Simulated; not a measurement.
`C[Se][Al]([F])[F]` + `CCO` → `CC[O][Al]([F])[F]` + `C[SeH]`  (ligand exchange at the Al–Se bond)

Computed with an electronic-structure code on PBE0-D4/def2-TZVP structures; ΔE is electronic, products minus reactants. CCSD(T)/CBS is the MP2 limit (def2-TZVPP, def2-QZVPP) plus CCSD(T) − MP2 in def2-TZVPP, frozen cores. DFT in def2-TZVPP. For Se outer-core shells are correlated without core-valence functions, which leaves a few kJ/mol of doubt a bond. Scalar relativity is left out up to krypton. One conformer a species, not always the lowest.

CCSD(T)/CBS gives -15.0 kJ/mol.

(1) Another level gave -12.7 kJ/mol. Which?
A. revPBE-D4/def2-TZVPP
B. HF/def2-TZVPP
C. B2PLYP/def2-TZVPP
D. PBE-QIDH/def2-TZVPP

Largest T1 diagnostic among the species: 0.012.

Answers

(1) D. PBE-QIDH -12.7, B2PLYP -21.2, HF/def2-TZVPP -25.6, revPBE-D4 -7.6 kJ/mol.

At CCSD(T), def2-SVP lies −10.7 kJ/mol from the extrapolated value and def2-TZVPP −4.7 kJ/mol. In def2-TZVPP, CCSD(T) changes the Hartree–Fock value by +5.8 kJ/mol (the triples alone add +2.3 kJ/mol) and MP2 changes it by +6.8 kJ/mol.

CCSD(T)/CBS has its own doubt, a few kJ/mol and more with outer-core shells, so smaller differences from it don't rank the levels.

Wall times of runs on species here (6 to 11 atoms): revPBE-D4/def2-TZVPP single point (4 runs), 1.3 to 1.9 s each; PBE0-D4/def2-TZVP vibrational analysis (4 runs), 43 s to 2.4 min each. They ran on 2 to 4 threads of Arm Neoverse V1 or Arm Neoverse V2 (where recorded). Some hosts were shared, and the program was a development build.
